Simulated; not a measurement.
The numbers below are computed, except where a source is named.
Ho II, configuration [Xe] 4f11 6s1.

Code: a radial shooting solver on a logarithmic mesh with Libxc functionals. Model: Dirac Kohn-Sham, LDA (Slater exchange, Perdew-Wang correlation), spin-unpolarised, spherical densities, point nucleus; open shells are shared between the two j in proportion to 2j + 1; speed of light set to 1370.36 atomic units (10 times the physical value, a model run).

Energy parts (eV):
| part | energy |
|---|---|
| total | -328345.26 |
| kinetic | 328481.54 |
| electron-nucleus | -780706.45 |
| Hartree | 130736.57 |
| exchange-correlation | -6856.93 |

Orbitals (lengths in bohr, moments of r in powers of bohr; <r^-3> diverges for s and p1/2):
\begin{tabular}{lrrrr}
orbital & occ. & eigenvalue (eV) & <r^-3> & small-component weight \\ \hline
1s1/2 & 2 & -51795.69 & - & 5.88e-04 \\
2s1/2 & 2 & -8334.061 & - & 1.28e-04 \\
2p1/2 & 2 & -7951.550 & - & 1.28e-04 \\
2p3/2 & 4 & -7944.218 & 10360 & 1.28e-04 \\
3s1/2 & 2 & -1852.780 & - & 4.11e-05 \\
3p1/2 & 2 & -1679.825 & - & 4.06e-05 \\
3p3/2 & 4 & -1678.312 & 2145 & 4.05e-05 \\
3d3/2 & 4 & -1355.194 & 370.9 & 3.95e-05 \\
3d5/2 & 6 & -1354.807 & 370.4 & 3.95e-05 \\
4s1/2 & 2 & -360.1336 & - & 1.29e-05 \\
4p1/2 & 2 & -291.2122 & - & 1.22e-05 \\
4p3/2 & 4 & -290.8770 & 475.8 & 1.22e-05 \\
4d3/2 & 4 & -167.0568 & 69.50 & 1.04e-05 \\
4d5/2 & 6 & -166.9850 & 69.40 & 1.04e-05 \\
4f5/2 & 4.71429 & -13.7002 & 10.47 & 6.35e-06 \\
4f7/2 & 6.28571 & -13.6895 & 10.47 & 6.34e-06 \\
5s1/2 & 2 & -49.4396 & - & 2.53e-06 \\
5p1/2 & 2 & -31.3548 & - & 1.94e-06 \\
5p3/2 & 4 & -31.3135 & 58.69 & 1.94e-06 \\
6s1/2 & 1 & -8.5668 & - & 3.27e-07 \\
\end{tabular}

The highest occupied level is 6s1/2 at -8.567 eV. The density falls to 0.001 e/bohr^3 at r = 4.48 bohr.

The calculation behind this took 0.19 s of wall time on one thread (processor not recorded).
